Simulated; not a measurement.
All-electron atom: Fr I in [Rn] 7s1. Calculated with a radial shooting solver on a logarithmic mesh with Libxc functionals: Dirac Kohn-Sham, PBEsol, spin-unpolarised, spherical densities, finite nucleus; Fermi nuclear charge, rms radius 5.6951 fm.

Normalised radial functions P(r) = r R(r) (large component), r in bohr:

| r | 7p1/2 |
|---|---|
| 0.002288 | 0.0032 |
| 0.003227 | 0.0046 |
| 0.004552 | 0.0067 |
| 0.006421 | 0.0098 |
| 0.009057 | 0.0141 |
| 0.01278 | 0.0197 |
| 0.01802 | 0.0256 |
| 0.02542 | 0.0293 |
| 0.03586 | 0.0257 |
| 0.05058 | 0.0095 |
| 0.07135 | -0.0185 |
| 0.1006 | -0.0401 |
| 0.142 | -0.0251 |
| 0.2002 | 0.0285 |
| 0.2825 | 0.0572 |
| 0.3984 | -0.0005 |
| 0.562 | -0.0807 |
| 0.7928 | -0.0521 |
| 1.118 | 0.0777 |
| 1.577 | 0.1513 |
| 2.225 | 0.0673 |
| 3.139 | -0.1255 |
| 4.427 | -0.3100 |
| 6.245 | -0.3960 |
| 8.809 | -0.3263 |
| 12.43 | -0.1777 |
| 17.53 | -0.0581 |
| 24.72 | -0.0106 |

7p1/2 (empty): eigenvalue -0.740 eV, 5 radial nodes at r = 0.0574, 0.169, 0.398, 0.921, 2.54 bohr, <r> = 7.74 bohr, 90 % of the charge inside 11.7 bohr.

Cost: the calculation behind this took 0.22 s (wall time) on one thread (processor not recorded).
